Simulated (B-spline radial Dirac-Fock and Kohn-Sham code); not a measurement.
## Rn⁵⁺: non-radiative channels of the M2 vacancy

System: Rn⁵⁺, [Xe] 4f14 5d10 6s2 6p1.

Calculated with a radial B-spline solver, using one-electron (LDA, Dirac) transition rates at Dirac-Fock energies. Kinetic energies are configuration averages from the vacuum level; the two-hole energies are estimated from single-hole states.

| transition | kinetic energy (eV) | width (meV) | share (%) |
| --- | --- | --- | --- |
| M2-M4N2 | 73.50 | 813 | 6.0 |
| M2-M5N2 | 200.9 | 908 | 6.7 |
| M2-M4N3 | 233.7 | 683 | 5.1 |
| M2-M3N6 | 280.0 | 484 | 3.6 |
| M2-M3N7 | 287.9 | 421 | 3.1 |
| M2-M4N4 | 467.0 | 287 | 2.1 |
| M2-M4N5 | 495.5 | 391 | 2.9 |
| M2-M4N6 | 803.8 | 2530 | 18.7 |
| M2-M4N7 | 809.3 | 3950 | 29.2 |
| M2-M4O1 | 833.8 | 182 | 1.3 |
| M2-M4O2 | 889.1 | 145 | 1.1 |
| M2-N2N3 | 2301.1 | 141 | 1.0 |
| M2-N2N4 | 2537.4 | 143 | 1.1 |
| M2-N2N5 | 2561.9 | 227 | 1.7 |
| M2-N2N7 | 2874.1 | 151 | 1.1 |
| M2-N6N7 | 3600.0 | 154 | 1.1 |

Coster-Kronig rates are the weakest part of this model and often come out 1.5 to 2.5 times too large. The listed channels hold 86 % of the non-radiative rate. Summed by principal shells, of 13.5 eV in all: MMN 80.9 %, MNN 9.2 %, MMO 7.2 %, MNO 2.0 %, MMP 0.5 %.
